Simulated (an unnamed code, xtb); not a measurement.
One start, two levels: HfCl4, start shape: trigonal monopyramidal.

```xyz
5

Hf    -0.1706    -0.3615    -0.3805
Cl     0.6822     1.4460     1.5221
Cl    -0.3162     1.6684    -2.2438
Cl    -2.3669    -0.9648     1.1770
Cl     2.1714    -1.7882    -0.0747
```
Charge 0, spin multiplicity 1.

With GFN2-xTB in xtb the first stationary point (minimum) lies 40.5 kcal/mol below the start; the intended bonds are there, in a shape that is tetrahedral; point group Td.

What does PBE0/def2-TZVP with def2 ECPs, restricted (unnamed code) give from the same start?

The same connectivity: the first stationary point (minimum) lies 114.2 kcal/mol below the start; the intended bonds are there, in a shape that is tetrahedral; point group Td.
Bonds (Å): Hf1–Cl2 2.320, Hf1–Cl3 2.320, Hf1–Cl4 2.320, Hf1–Cl5 2.320; angles (°): Cl2–Hf1–Cl3 109.5, Cl2–Hf1–Cl4 109.5, Cl2–Hf1–Cl5 109.5, Cl3–Hf1–Cl4 109.5, Cl3–Hf1–Cl5 109.5, Cl4–Hf1–Cl5 109.5. Spin–orbit coupling is left out, which matters for heavy atoms. Bonds are judged by distance (1.2 times the sum of covalent radii, 1.32 for bridging hydrogen, 1.5 where pieces are held stiffly; atoms across a flat four-ring of two O, N, S or halogen bridges, and doubly bridged s-block atoms, are not joined).
